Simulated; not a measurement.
`OC(O)(F)O[SiH3]` + `C[CH2][SnH3]` → `C[CH]([SiH3])[SnH3]` + `OC(O)(O)F`  (formal exchange of groups at the Si–O bond)

Computed with an electronic-structure code on PBE0-D4/def2-TZVP structures; ΔE is electronic, products minus reactants. CBS: MP2 limit from def2 TZ/QZ plus the TZ coupled-cluster correction, frozen cores. Elements past krypton have def2 core potentials. For Sn outer-core shells are correlated without core-valence functions, which leaves a few kJ/mol of doubt a bond. Each species was taken in one conformer, which may not be the lowest.

`OC(O)(F)O[SiH3]`:

```xyz
11

O     1.137   -0.867   -0.203
C     0.481    0.168   -0.836
O     0.320   -0.030   -2.180
F     1.250    1.289   -0.739
O    -0.709    0.358   -0.217
Si   -0.939    0.198    1.432
H     1.994   -0.983   -0.627
H    -0.416   -0.638   -2.296
H     0.143    0.878    2.180
H    -1.018   -1.231    1.816
H    -2.242    0.858    1.669
```

`C[CH2][SnH3]`:

Z-matrix (Å, degrees):
```
C
C 1 1.522
H 1 1.093 2 111.7
H 1 1.093 2 111.7 3 -120.2
H 1 1.094 2 111.4 3 119.9
Sn 2 2.150 1 113.2 3 60.1
H 2 1.093 1 111.1 3 -60.6
H 2 1.093 1 111.1 3 -179.3
H 6 1.711 2 109.7 1 -59.5
H 6 1.711 2 109.7 1 59.5
H 6 1.710 2 111.1 1 180.0
```

`C[CH]([SiH3])[SnH3]`:

Cartesian coordinates in Å:
```
C 0.533 -1.432 0.560
C 0.493 0.053 0.191
Si -0.635 1.037 1.311
Sn -0.054 0.314 -1.882
H 0.864 -1.578 1.593
H 1.213 -1.998 -0.082
H -0.455 -1.894 0.473
H 1.495 0.489 0.270
H -0.232 0.891 2.739
H -2.036 0.550 1.177
H -0.603 2.482 0.953
H 0.088 1.950 -2.354
H -1.663 -0.213 -2.116
H 0.993 -0.650 -2.832
```

`OC(O)(O)F`:

Z-matrix (Å, degrees):
```
C
O 1 1.361
O 1 1.384 2 113.5
O 1 1.361 2 105.9 3 125.2
F 1 1.366 2 110.3 3 -115.4
H 2 0.963 1 107.2 3 55.3
H 3 0.963 1 106.7 2 60.5
H 4 0.963 1 107.2 2 179.6
```

| level | ΔE (kJ/mol) |
| --- | --- |
| SCS-MP2/def2-TZVPP | 89.5 |
| CCSD/CBS(def2) | 87.4 |

Task: What does CCSD(T)/CBS give? (Best estimate.)

Result: Computed: +83.7 kJ/mol. The listed levels differ from it by 5.8, 3.7 kJ/mol.

Largest T1 diagnostic among the species: 0.012.

From PBE to PBE0 (25 % exact exchange), in def2-TZVPP and without D4, ΔE moves by +3.2 kJ/mol. The D4 term adds −5.8 kJ/mol with B3LYP and −3.1 kJ/mol with PBE0; it sums over pairs of atoms, weighted by their polarisabilities, and B3LYP, whose exchange is more repulsive, gets the larger term. In def2-TZVPP, CCSD(T) changes the Hartree–Fock value by −25.3 kJ/mol (the triples alone add −3.7 kJ/mol) and MP2 changes it by −26.4 kJ/mol.

B3LYP here is the variant with VWN-RPA as its local correlation; programs differ in this.

CCSD(T)/CBS has its own doubt, a few kJ/mol and more with outer-core shells, so smaller differences from it don't rank the levels.

Wall times of runs on species here (8 to 14 atoms): PBE0-D4/def2-TZVPP single point (4 runs), 1.6 to 3 s each on 2 to 4 threads, plus one NVIDIA H100 GPU for one of the runs; PBE0-D4/def2-TZVP relaxation (4 runs), 13 to 66 s each on 2 to 4 threads, plus one NVIDIA H100 GPU for one of the runs; CCSD(T)/def2-TZVPP single point (4 runs), 4.2 to 76 s each on 2 to 4 threads, plus one NVIDIA H100 GPU for one of the runs; PBE0-D4/def2-TZVP vibrational analysis (2 runs), 61 to 83 s each on 2 to 4 threads. They ran on various AMD EPYC, Arm Neoverse and Intel Xeon processors. The hosts and some GPUs were shared, and the program was a development build.
